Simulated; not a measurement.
Results of a calculation; reference values are marked as such.
Question: Coherent X-ray form factor from a spherical all-electron density. Level of theory: scalar-relativistic Kohn-Sham, Slater X-alpha with alpha = 0.871, spin-polarised, spherical densities, point nucleus (a radial shooting solver on a logarithmic mesh with Libxc functionals).

sin(theta)/lambda (1/angstrom),f0 (electrons)
0.05,104.776
0.1,101.483
0.15,96.963
0.2,91.991
0.25,87.020
0.3,82.242
0.4,73.479
0.5,65.874
0.6,59.427
0.8,49.481
1,42.359
1.25,35.883
1.5,30.893
2,23.039

The species is in the configuration that NIST lists as its ground one. Which atom or ion scatters so?

Answer: The bohrium ion Bh+, [Rn] 5f14 6d4 7s2. Extrapolating in s^2 from the first two rows gives f0(0) = 105.9, near the electron count 106; among species with that count, the fall with angle is slower the higher Z, and the table is that of Z = 107; from so few rows the species is fixed only to a neighbour or two.

The run behind this took 0.59 s (wall time) on one thread (processor not recorded).
